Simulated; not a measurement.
Relaxation of a periodic cell of 16 atoms, H3W4CS8 (surface 2H-WS2 monolayer, adsorbate CH3), to a largest force component of 0.03 eV/Å in at most 60 steps.

Computed with an electronic-structure code, DFT PBE, scalar-relativistic, plane waves, PAW. Settings: cutoff 420 eV, k mesh 2x2x1, gaussian smearing 0.02 eV, spin collinear.

```xyz
16
Lattice="6.3600 0.0000 0.0000 -3.1800 5.5079 0.0000 0.0000 0.0000 16.1500" Properties=species:S:1:pos:R:3
W 0.000 0.000 2.575
S 1.590 0.918 4.150
S 1.590 0.918 1.000
W -1.590 2.754 2.575
S 0.000 3.672 4.150
S 0.000 3.672 1.000
W 3.180 0.000 2.575
S 4.770 0.918 4.150
S 4.770 0.918 1.000
W 1.590 2.754 2.575
S 3.180 3.672 4.150
S 3.180 3.672 1.000
C 2.330 5.119 5.250
H 2.442 4.095 5.610
H 3.158 5.733 5.610
H 1.389 5.540 5.610
```

Task: Where does it end, and by what steps?

Result: The forces met the threshold. The force dipped under the threshold on the way, but the program's further checks kept it going. Limits of this set-up: coarse k mesh, slab without dipole correction. After 30 steps the energy has fallen by 5.663 eV; H14 moved furthest, 1.99 Å. Parted: S11–C13.

| step | energy less start (eV) | largest force component (eV/Å) | accepted |
| --- | --- | --- | --- |
| 0 | 0.0000 | 5.730 | yes |
| 2 | -3.8036 | 2.086 | yes |
| 4 | -4.9594 | 0.704 | yes |
| 6 | -5.4024 | 0.472 | yes |
| 8 | -5.5890 | 0.173 | yes |
| 10 | -5.6489 | 0.278 | yes |
| 12 | -5.6525 | 0.057 | yes |
| 14 | -5.6537 | 0.041 | yes |
| 16 | -5.6533 | 0.075 | no |
| 18 | -5.6553 | 0.114 | yes |
| 20 | -5.6580 | 0.069 | yes |
| 22 | -5.6601 | 0.131 | yes |
| 24 | -5.6619 | 0.022 | yes |
| 26 | -5.6623 | 0.083 | yes |
| 28 | -5.6631 | 0.013 | yes |
| 30 | -5.6634 | 0.017 | yes |

```xyz
16
Lattice="6.3600 0.0000 0.0000 -3.1800 5.5079 0.0000 0.0000 0.0000 16.1500" Properties=species:S:1:pos:R:3
W 0.137 -0.268 2.385
S 1.774 0.621 3.947
S 1.774 0.612 0.824
W -1.406 2.381 2.384
S 0.180 3.376 3.944
S 0.166 3.380 0.827
W 3.412 -0.268 2.385
S 4.955 0.608 3.984
S 4.954 0.606 0.732
W 1.774 2.459 2.376
S 3.369 3.375 3.945
S 3.383 3.380 0.827
C 1.777 6.031 5.866
H 0.987 5.333 6.161
H 2.768 5.681 6.171
H 1.576 7.048 6.220
```

The run took 6.3 min on 2 threads of Arm Neoverse V1 (shared host), peak memory 1.1 GiB.
